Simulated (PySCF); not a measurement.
# [Tl(OCH3)2]+ at several levels of theory

Computed with PySCF 2.14.0 (density fitting, no spin-orbit coupling) at the geometry relaxed with B3LYP:

```xyz
11
[Tl(OCH3)2]+ (singlet)
Tl    0.0000    0.2676   -0.0434
O     2.0136    0.4317    0.2279
C     2.9816   -0.0721   -0.6925
H     2.9107    0.3902   -1.6895
H     3.9399    0.2395   -0.2366
H     2.9719   -1.1710   -0.7629
O    -2.0136    0.4317    0.2279
C    -2.9816   -0.0721   -0.6925
H    -2.9107    0.3902   -1.6895
H    -2.9719   -1.1710   -0.7629
H    -3.9399    0.2395   -0.2366
```

| level | basis | state | HOMO (eV) | gap (eV) | charge on Tl1 (e) | dipole about the centre of mass (D) | largest force component (eV/Å) |
| --- | --- | --- | --- | --- | --- | --- | --- |
| B3LYP | Tl def2-SVP with ECP60, O def2-SVP, C def2-SVP, H def2-SVP | singlet | -12.86 | 3.63 | 1.03 | 3.00 | 0.02 |
| wB97X | the same | singlet | -15.42 | 8.35 | 1.11 | 3.08 | 0.95 |
| PBE0 | the same | singlet | -13.12 | 4.12 | 1.08 | 3.06 | 0.27 |
| BP86 | the same | singlet | -11.56 | 1.72 | 0.94 | 2.93 | 0.45 |
| B3LYP | Tl def2-TZVP with ECP60, O def2-TZVP, C def2-TZVP, H def2-TZVP | singlet | -12.90 | 3.71 | 1.11 | 2.86 | 0.71 |
| B3LYP | Tl x2c-SVPall, O x2c-SVPall, C x2c-SVPall, H x2c-SVPall | singlet | -12.83 | 3.63 | 1.05 | 3.00 | 0.48 |

Charges are Mulliken's, which hang on the basis. The relaxation used the grid (50, 194), these runs (75, 302) or, all-electron (x2c bases, spin-free X2C Hamiltonian), (99, 590).

Q: What does PBE with Tl def2-SVP with ECP60, O def2-SVP, C def2-SVP, H def2-SVP give here?

A: state singlet, HOMO (eV) -11.44, gap (eV) 1.70, charge on Tl1 (e) 0.94, dipole about the centre of mass (D) 2.91, largest force component (eV/Å) 0.52. Time: 8.7 s on 2 threads of Intel(R) Xeon(R) Platinum 8488C (Sapphire Rapids), with other jobs on the host, from an already converged density.

In the first row's basis the gap widens with exact exchange: 1.7 eV for PBE, BP86 (none); 3.6 to 4.1 eV for B3LYP, PBE0 (a fixed share); 8.3 eV for wB97X (rising or full at long range).

A frequency check found unstable modes (1, the lowest at -34 cm⁻¹), so the relaxed geometry is a saddle point, or these are noise.
